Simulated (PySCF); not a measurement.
²⁹Si chemical shifts

Theoretical values (PySCF 2.14): coordinates at the GFN2-xTB level, GIAO PBE0/pcSseg-1 shieldings. Non-relativistic, one computed conformer, averaged over atoms made equivalent by symmetry, fast rotation or ring inversion, gas phase.

Shieldings were converted by a linear fit to measured shifts: ²⁹Si: δ = 279.94 − 0.822σ (rms 8.9 ppm, 72 shifts, 25.8 ppm with the 6 outliers that the fit left out vs TMS, solution or neat liquid). A few per cent of atoms miss by over 2 rms, more outside the fitted compound classes.

Q: Give the ²⁹Si shifts of `CO[Si@@H]1C[C@@H](C[SiH3])[SiH2]1`, `CCC[Si@H](N)O[SiH3]`, `Cc1cnn([Si](C)(C)C)n1`, `CP1CC[SiH]([SiH3])CC1`, `[SiH3]C[C@@H]1COC[Si@H](Cl)O1`, `CC(C)(C)n1ncc([SiH3])n1`.

A: 
```tsv
compound	environment	δ (ppm)
[CH3:1][O:2][Si@@H:3]1[CH2:4][C@@H:5]([CH2:6][SiH3:7])[SiH2:8]1	Si3: silicon bonded to C, O, Si, H, in a 4-membered ring	1.7
[CH3:1][O:2][Si@@H:3]1[CH2:4][C@@H:5]([CH2:6][SiH3:7])[SiH2:8]1	Si8: silicon bonded to C, Si, 2 H, in a 4-membered ring	-43.8
[CH3:1][O:2][Si@@H:3]1[CH2:4][C@@H:5]([CH2:6][SiH3:7])[SiH2:8]1	Si7: silicon bonded to C, 3 H	-67.4
[CH3:1][CH2:2][CH2:3][Si@H:4]([NH2:5])[O:6][SiH3:7]	Si4: silicon bonded to C, N, O, H	-23.4
[CH3:1][CH2:2][CH2:3][Si@H:4]([NH2:5])[O:6][SiH3:7]	Si7: silicon bonded to O, 3 H	-45.4
Cc1cnn([Si](C)(C)C)n1	silicon bonded to 3 C, N	6.1
[CH3:1][P:2]1[CH2:3][CH2:4][SiH:5]([SiH3:6])[CH2:7][CH2:8]1	Si5: silicon bonded to 2 C, Si, H, in a 6-membered ring	-46.9
[CH3:1][P:2]1[CH2:3][CH2:4][SiH:5]([SiH3:6])[CH2:7][CH2:8]1	Si6: silicon bonded to Si, 3 H	-109.6
[SiH3:1][CH2:2][C@@H:3]1[CH2:4][O:5][CH2:6][Si@H:7]([Cl:8])[O:9]1	Si7: silicon bonded to C, Cl, O, H, in a 6-membered ring	-21.4
[SiH3:1][CH2:2][C@@H:3]1[CH2:4][O:5][CH2:6][Si@H:7]([Cl:8])[O:9]1	Si1: silicon bonded to C, 3 H	-69.9
CC(C)(C)n1ncc([SiH3])n1	silicon bonded to C, 3 H	-76.9
```

Time and hardware: 6 timed runs behind this (PBE0/pcSseg-1 NMR shielding; inputs of 20 to 23 atoms) needed 38 s to 2.4 min of wall time each (median 58 s), on one thread of various Arm Neoverse and Intel Xeon processors (where recorded). Some hosts were shared, so the times are rough.
